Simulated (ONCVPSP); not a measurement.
**Pseudopotential generation for Ac: ONCV, PBEsol, scalar-relativistic.**

- Element: actinium (Ac)
- Generator: ONCVPSP 4.0.1
- Type: optimised norm-conserving Vanderbilt (ONCV)
- Functional: PBEsol
- Relativity: scalar-relativistic
- Frozen core: [Xe] 4f14 5d10
- Valence charge: 11
- Reference configuration: 6s2 6p6 6d1 7s2
- Partial waves: 6s+7s: rc 2.40 bohr, ncon 3, nbas 6, qcut 6.2 1/bohr, 2 projectors; 6p: rc 2.10 bohr, ncon 3, nbas 8, qcut 3.9 1/bohr, 1 projector; 6d: rc 4.00 bohr, ncon 4, nbas 9, qcut 3.3 1/bohr, 1 projector; f scattering state at 0.46 Ha: rc 4.05 bohr, ncon 3, nbas 8, qcut 2.4 1/bohr, 2 projectors, debl 3.1 Ha
- Local potential: polynomial inside 1.70 bohr (lpopt 5, dvloc0 2 Ha)
- Core correction: Teter function, fcfact 2.5, rcfact 1.35

In the f channel the program set the typed energies aside and used 0.000, 3.100 Ha.

All-electron outer shells of the reference configuration (PBEsol, scalar-relativistic, ld1.x):

| shell | level (eV) | outermost node (bohr) | outermost maximum (bohr) |
| --- | --- | --- | --- |
| 5d | -80.10 | 0.45 | 0.86 |
| 6s | -40.65 | 0.83 | 1.45 |
| 6p | -20.14 | 0.95 | 1.75 |
| 7s | -3.97 | 1.90 | 3.76 |
| 6d | -2.27 | 1.17 | 2.65 |

(1) Estimate the cutoffs (Ha) at which the residual kinetic energy of the hardest occupied pseudo-wave falls to 1 and 0.1 mHa per electron.

(2) Does the potential have ghost states?

Answers

(1) 11 Ha and 50 Ha. The cutoffs count occupied waves only; projector 2 of the f channel, the hardest unoccupied one, needs 63 Ha at the loose tolerance.

(2) No bound ghost flagged; GHOST(+) flagged for s at 67.0 eV, f at 92.4 eV, f at 180.9 eV.

Its largest configuration-test error is -7.0 meV (6s2 6p6 6d1 7s0). 1 of 4 tests not solved or not reliable.

The ONCVPSP run behind this needed 5.2 s on one thread (processor not recorded).
